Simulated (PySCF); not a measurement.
The dipole of `C[c-]12->[Ti+]345([CH3])([CH3])([CH3])<-[cH]([cH]->3[cH]->41)[cH]->52` (Ti(C5H4Me)Me3) from its density and from atomic charges.

Coordinates (PBE0-D3(BJ)/def2-SVP, Å) and charges (e) from the PBE0/pcSseg-1 (pcSseg-2 on Ti) density (PySCF):

| atom | x | y | z | Mulliken | IAO | Hirshfeld | ESP-fitted |
| --- | --- | --- | --- | --- | --- | --- | --- |
| Ti1 | -0.143 | 0.345 | -0.559 | +0.5844 | +1.3596 | +0.5071 | +1.2418 |
| C2 | 0.293 | -0.752 | 1.509 | -0.3767 | -0.0458 | -0.0050 | +0.3587 |
| C3 | 0.877 | -2.125 | 1.547 | -0.1107 | -0.4148 | -0.1032 | -0.5922 |
| C4 | 1.018 | 0.468 | 1.501 | -0.0682 | -0.2327 | -0.0665 | -0.3759 |
| C5 | 0.091 | 1.537 | 1.464 | -0.0889 | -0.2195 | -0.0639 | -0.1669 |
| C6 | -1.210 | 0.987 | 1.447 | -0.0864 | -0.2223 | -0.0642 | -0.1940 |
| C7 | -1.086 | -0.423 | 1.474 | -0.0645 | -0.2312 | -0.0662 | -0.3609 |
| H8 | 0.182 | -2.868 | 1.130 | +0.1253 | +0.1481 | +0.0506 | +0.1622 |
| H9 | 1.098 | -2.424 | 2.584 | +0.1438 | +0.1558 | +0.0494 | +0.1628 |
| H10 | 1.818 | -2.180 | 0.980 | +0.1266 | +0.1479 | +0.0509 | +0.1572 |
| H11 | 2.102 | 0.559 | 1.511 | +0.0802 | +0.1608 | +0.0623 | +0.1898 |
| H12 | 0.336 | 2.597 | 1.412 | +0.1048 | +0.1630 | +0.0647 | +0.1468 |
| H13 | -2.141 | 1.550 | 1.389 | +0.1032 | +0.1639 | +0.0644 | +0.1574 |
| H14 | -1.903 | -1.142 | 1.453 | +0.0809 | +0.1603 | +0.0621 | +0.1815 |
| C15 | 1.769 | 0.299 | -1.369 | -0.6324 | -0.7748 | -0.2719 | -0.8466 |
| H16 | 2.353 | 1.204 | -1.136 | +0.1468 | +0.1398 | +0.0304 | +0.1568 |
| H17 | 1.586 | 0.266 | -2.460 | +0.1422 | +0.1329 | +0.0319 | +0.1721 |
| H18 | 2.358 | -0.589 | -1.087 | +0.1427 | +0.1368 | +0.0289 | +0.1564 |
| C19 | -1.053 | 1.967 | -1.479 | -0.6049 | -0.7757 | -0.2731 | -0.8095 |
| H20 | -0.876 | 1.793 | -2.558 | +0.1443 | +0.1332 | +0.0319 | +0.1653 |
| H21 | -0.620 | 2.941 | -1.201 | +0.1465 | +0.1395 | +0.0298 | +0.1458 |
| H22 | -2.140 | 1.996 | -1.301 | +0.1459 | +0.1400 | +0.0306 | +0.1462 |
| C23 | -1.092 | -1.290 | -1.418 | -0.6206 | -0.7753 | -0.2719 | -0.8126 |
| H24 | -2.173 | -1.337 | -1.205 | +0.1463 | +0.1399 | +0.0301 | +0.1461 |
| H25 | -0.631 | -2.255 | -1.155 | +0.1453 | +0.1371 | +0.0291 | +0.1473 |
| H26 | -0.953 | -1.120 | -2.502 | +0.1443 | +0.1335 | +0.0321 | +0.1643 |

Q: Form Σ q r in debye for every column and set it beside the full dipole.

A: The full density gives (0.16, -0.38, 1.17) D, 1.24 D in size; dipole vectors point from the negative to the positive end.

| scheme | μx | μy | μz | size (D) | share of the full size (%) | angle to the full dipole (°) |
| --- | --- | --- | --- | --- | --- | --- |
| Mulliken | 0.35 | -1.24 | 0.85 | 1.54 | 124 | 37 |
| IAO | 0.14 | -0.36 | 0.80 | 0.89 | 71 | 7 |
| Hirshfeld | 0.15 | -0.41 | 2.28 | 2.33 | 187 | 8 |
| ESP-fitted | 0.17 | -0.39 | 1.13 | 1.21 | 98 | 1 |

Q: Which set comes closest?

A: Length of the difference vector: ESP-fitted 0.04 D, IAO 0.37 D, Mulliken 0.94 D, Hirshfeld 1.11 D. Closest: ESP-fitted. The schemes that divide the density aren't constrained to reproduce the dipole.

Q: What is left for the Hirshfeld atoms' own dipoles?

A: The Hirshfeld atoms' densities add up to the full density, so μ = Σ q r + Σ (atomic dipoles). The atomic dipoles sum to (0.16, -0.38, 1.17) − (0.15, -0.41, 2.28) = (0.01, 0.03, -1.11) D, 1.11 D in size.

Q: With the origin at the mean of the coordinates, (-0.005, 0.000, -0.001) Å, which are the largest single terms, by size, of the Mulliken dipole along the direction of the full one?

A: C19 +6.19, C15 +3.49, C23 +3.24, C2 -3.06, H9 +2.29 D; all 26 atoms together +1.22 D. The single terms depend on the origin, their sum doesn't.

Q: Give the size of the full dipole in other units.

A: 1.24 D = 0.489 au = 0.259 e·Å = 4.14 × 10⁻³⁰ C·m.

Geometry: PBE0-D3(BJ)/def2-SVP; no solvent, vibrations or thermal averaging.

Cost: the PBE0/pcSseg-1 Ti:pcSseg-2 NMR shielding run behind this (26 atoms in its input) took 2.8 min on 2 threads of AMD EPYC 7571, with a peak memory of 2.8 GiB. The host was shared with other jobs.
